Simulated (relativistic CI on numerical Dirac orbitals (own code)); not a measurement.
# One change at a time: No63+

Base calculation: Dirac-Coulomb-Breit CI, orbitals from a KLI potential per configuration, QED by a radiative potential, unscaled Slater integrals.

Configuration list (outside the closed core [Ar] 3d10): 4s2.4p6.4d3, 4s2.4p6.4d2.4f, 4s2.4p5.4d4, 4s.4p6.4d4, 4s.4p6.4d3.4f, 4s2.4p6.4d.4f.5s, 4s2.4p6.4d2.5s, 4s2.4p6.4d2.5p, 4s2.4p6.4d2.5d, 4s2.4p5.4d3.5s, 4s2.4p6.4d.4f2, 4s2.4p6.4f3, 4s.4p6.4d.4f3, 4s2.4p6.4f2.5s, 4s2.4p6.4f2.5p, 4s2.4p6.4d.5s2, 4s2.4p6.4f.5s2, 4s.4p6.4d.4f.5s2, 4s2.4p6.5s2.5p. Double excitations out of closed p, d and f shells are left out; levels of such configurations are missing from the list, as are those of other unlisted configurations, and high levels can miss mixing partners. These lack a partner that the ground configuration has and come out too high: 4s2.4p6.4d2.5d, 4s2.4p5.4d3.5s.

Variants: (1) P86 correlation estimate; (2) configuration mixing switched off. Shifts of the energy above 4s2.4p6.4d3 2D_3/2, in eV, for the lowest level and the first level of each name with at least 55 % of one term (blank where a level changes its place among those of its configuration and J or its character, or is not in the variant):

| Level | Base | Δ(1) | Δ(2) |
| --- | --- | --- | --- |
| 4s2.4p6.4d3 2D_3/2 | 0.000 | 0.000 | 0.000 |
| 4s2.4p6.4d3 4F_5/2 | 94.324 | 0.000 | -0.291 |
| 4s2.4p6.4d3 4P_1/2 | 101.203 | 0.000 | +0.118 |
| 4s2.4p6.4d3 4F_7/2 | 194.065 | 0.000 | -0.396 |
| 4s2.4p6.4d3 2P_1/2 | 201.984 | 0.000 | +0.146 |
| 4s2.4p6.4d3 2H_11/2 | 203.923 | 0.000 | -0.617 |
| 4s2.4p6.4d3 2F_7/2 | 208.822 | 0.000 | +0.051 |
| 4s2.4p6.4d2.4f 4I°_9/2 | 406.855 | +2.199 | -0.082 |
| 4s2.4p5.4d4 2K°_15/2 | 467.274 | +0.245 | -0.391 |

At this charge energies of transitions that change n are usually good to better than 1 %, and those within a shell (Δn = 0) to a few per cent.

Ionisation energy from the two ground configurations alone: base 4319.36 eV; P86 correlation estimate 4321.51 eV. The NIST ASD value (theoretical) is 4320 eV.

LS names give the leading component of a level, which can be under half, so a name can repeat, a term be missing and a line seem to break the LS rules.

Cost: 3 timed runs behind this took 1.7 s of wall time each, on one thread of Intel Xeon Platinum 8375C (Ice Lake). The hosts were shared with other jobs, which can slow a run.
